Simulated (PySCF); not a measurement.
ClTl, triplet, at a GFN2-xTB geometry (such geometries of metal compounds can be far from the true shape) (a higher spin typed on purpose: for a closed-shell molecule this is an excited state) (core potentials on Tl).

Here is a job for PySCF.
```python
from pyscf import gto, scf, solvent

mol = gto.M(
    atom='''
Tl   -0.000000   -0.000000   -0.529533
Cl    0.000000    0.000000    2.523069
''',
    basis='def2-svp',
    ecp={'Tl': 'def2-svp'},
    charge=0,
    spin=2,
    verbose=3,
)

mf = scf.UHF(mol)
mf = mf.PCM()
mf.with_solvent.method = 'SS(V)PE'
mf.with_solvent.eps = 8.93
mf.kernel()
```

Question: What does this run give for the total energy, dipole moment, <S^2>?

Answer: 
```
Item                  Value
-------------  ------------
total energy   -630.8325 Eh
dipole moment        1.33 D
<S^2>                 2.014
```

These values belong to the state on which the SCF converged, which isn't shown to be the lowest.
